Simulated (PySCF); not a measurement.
Cartesian coordinates (Å):
```xyz
41

Si     0.2770     3.3035    -0.0016
Si     1.5407     2.3512     1.7572
Si     1.0567     2.3901    -2.0400
Si     2.8023     0.8733    -1.5409
Si     3.1016     0.8492     0.8058
Si    -1.9781     2.6456     0.2792
Si     0.0668     1.1048     3.1251
Si    -2.1080     1.2867     2.2115
Si    -0.7165     1.1676    -3.0190
Si    -2.5921     1.3255    -1.5856
Si     2.1080    -1.2867    -2.2116
Si    -0.0668    -1.1048    -3.1251
Si     2.5922    -1.3255     1.5856
Si     1.9782    -2.6455    -0.2792
Si     0.7166    -1.1676     3.0190
Si    -2.8023    -0.8733     1.5409
Si    -1.0566    -2.3901     2.0400
Si    -3.1016    -0.8493    -0.8058
Si    -1.5407    -2.3512    -1.7572
Si    -0.2770    -3.3034     0.0016
H      0.4026     4.8011    -0.0022
H      2.2392     3.4172     2.5538
H      1.5356     3.4736    -2.9648
H      4.0728     1.2691    -2.2395
H      4.5077     1.2342     1.1712
H     -2.8750     3.8449     0.4058
H      0.0970     1.6055     4.5418
H     -3.0637     1.8699     3.2141
H     -1.0415     1.6969    -4.3876
H     -3.7672     1.9264    -2.3046
H      3.0637    -1.8699    -3.2142
H     -0.0970    -1.6056    -4.5418
H      3.7672    -1.9264     2.3046
H      2.8750    -3.8449    -0.4058
H      1.0415    -1.6969     4.3876
H     -4.0728    -1.2691     2.2396
H     -1.5357    -3.4736     2.9649
H     -4.5077    -1.2343    -1.1711
H     -2.2392    -3.4172    -2.5539
H     -0.4026    -4.8011     0.0022
Cl     0.0000     0.0000     0.0000
```
Charge -1, spin multiplicity 1.

Question: What total energy and HOMO does PBE-D3(BJ)/def2-SVPD // B3LYP-D3(BJ)/def2-SVP (PySCF 2.14.0) give?

Answer: 
```json
{
 "total_energy": "-170278.48 eV",
 "HOMO": "-3.24 eV"
}
```
